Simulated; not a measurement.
`[CH3][Ga]([F])[SiH3]` + H–F → `[CH3][Ga]([F])[F]` + SiH₄  (cleavage of the Ga–Si bond)

Computed with an electronic-structure code on PBE0-D4/def2-TZVP structures; ΔE is electronic, products minus reactants. CBS: MP2 limit from def2 TZ/QZ plus the TZ coupled-cluster correction, frozen cores. This one scheme is used for every species. Functionals use def2-TZVPP. For Ga outer-core shells are correlated without core-valence functions, which leaves a few kJ/mol of doubt a bond. Scalar relativity is left out up to krypton.

`[CH3][Ga]([F])[SiH3]`:

Z-matrix (Å, degrees):
```
C
Ga 1 1.958
H 1 1.091 2 110.0
H 1 1.091 2 111.5 3 -121.9
H 1 1.094 2 109.5 3 119.0
F 2 1.772 1 112.9 3 -21.2
Si 2 2.409 1 134.0 3 158.8
H 7 1.489 2 110.1 1 46.4
H 7 1.485 2 111.9 1 167.8
H 7 1.490 2 109.3 1 -71.6
```

H–F:

Z-matrix (Å, degrees):
```
F
H 1 0.920
```

`[CH3][Ga]([F])[F]`:

Cartesian coordinates in Å:
```
C -0.682 0.664 -0.090
Ga 0.691 -0.688 0.095
F 1.766 -0.831 1.464
F 1.033 -1.928 -1.087
H -1.474 0.305 -0.746
H -1.091 0.915 0.888
H -0.243 1.563 -0.526
```

SiH₄:

Cartesian coordinates in Å:
```
Si 0.000 0.000 0.000
H 0.361 -0.266 1.415
H -0.601 1.353 -0.112
H -0.980 -1.016 -0.460
H 1.220 -0.071 -0.843
```

CCSD(T)/CBS gives -70.5 kJ/mol.

**Question.** Another level gave -88.5 kJ/mol. Which?
A. HF/def2-TZVPP
B. BHLYP/def2-TZVPP
C. LC-ωPBE/def2-TZVPP
D. revPBE-D4/def2-TZVPP

**Answer.** B. BHLYP -88.5, revPBE-D4 -61.8, LC-ωPBE -78.7, HF/def2-TZVPP -103.5 kJ/mol.

Largest T1 diagnostic among the species: 0.014.

At CCSD(T), def2-SVP lies −27.7 kJ/mol from the extrapolated value and def2-TZVPP −7.6 kJ/mol. From BLYP to BHLYP (50 % exact exchange), in def2-TZVPP and without D4, ΔE moves by −5.6 kJ/mol. The D4 term adds +6.4 kJ/mol with B3LYP and +3.7 kJ/mol with PBE0; it sums over pairs of atoms, weighted by their polarisabilities, and B3LYP, whose exchange is more repulsive, gets the larger term.

B3LYP here is the variant with VWN-RPA as its local correlation; programs differ in this.

CCSD(T)/CBS has its own doubt, a few kJ/mol and more with outer-core shells, so smaller differences from it don't rank the levels.

Wall times of runs on species here (2 to 10 atoms): PBE-D4/def2-TZVPP single point (4 runs), 0.2 to 2.5 s each on 2 to 4 threads; revPBE-D4/def2-TZVPP single point (4 runs), 0.15 to 2.1 s each on 2 to 4 threads; CCSD(T)/def2-SVP single point (4 runs), 0.15 to 6 s each on 2 to 4 threads; LC-wPBE/def2-TZVPP single point, 2.6 s on 4 threads; CCSD(T)/def2-TZVPP single point (4 runs), 0.25 s to 2.5 min each on 2 to 4 threads; PBE0-D4/def2-TZVP vibrational analysis (4 runs), 1.2 s to 2.2 min each on 2 to 4 threads. The processor wasn't recorded. The program was a development build.
